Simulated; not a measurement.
The input (input.yaml):

```yaml
crystal:
  periodic: [false, false, false]
  atoms:
    - { symbol: F, position_ang: [-1.9024, 0.7882, -0.4099] }
    - { symbol: Ge, position_ang: [-0.3888, 1.152, 0.3068] }
    - { symbol: O, position_ang: [0.1684, -0.3022, 1.1525] }
    - { symbol: Al, position_ang: [0.6341, -1.5217, -0.1549] }
    - { symbol: H, position_ang: [0.6296, 1.5846, -0.8014] }
    - { symbol: H, position_ang: [-0.5348, 2.3291, 1.325] }
    - { symbol: H, position_ang: [-0.5609, -2.522, -0.6458] }
    - { symbol: H, position_ang: [2.047, -1.5651, -0.828] }
basis:
  gaussian: { orbitals: def2-SVP }
hamiltonian:
  xc: pbe
  dispersion: d4
relax:
  f_tol: 0.02
  max_steps: 50
```

Launched with:

```bash
$ dft run input.yaml --threads 2 --pin off --max-ram 3072MiB --backend cpu --events-out ev --progress --plain --runs-dir out
```

Hardware: 2 threads of AMD EPYC 9R14 (Zen 4), with other jobs on the host.

Roughly how long does this run take, and how much memory?

26 s, with a peak of 0.17 GiB, for 21 ionic steps.
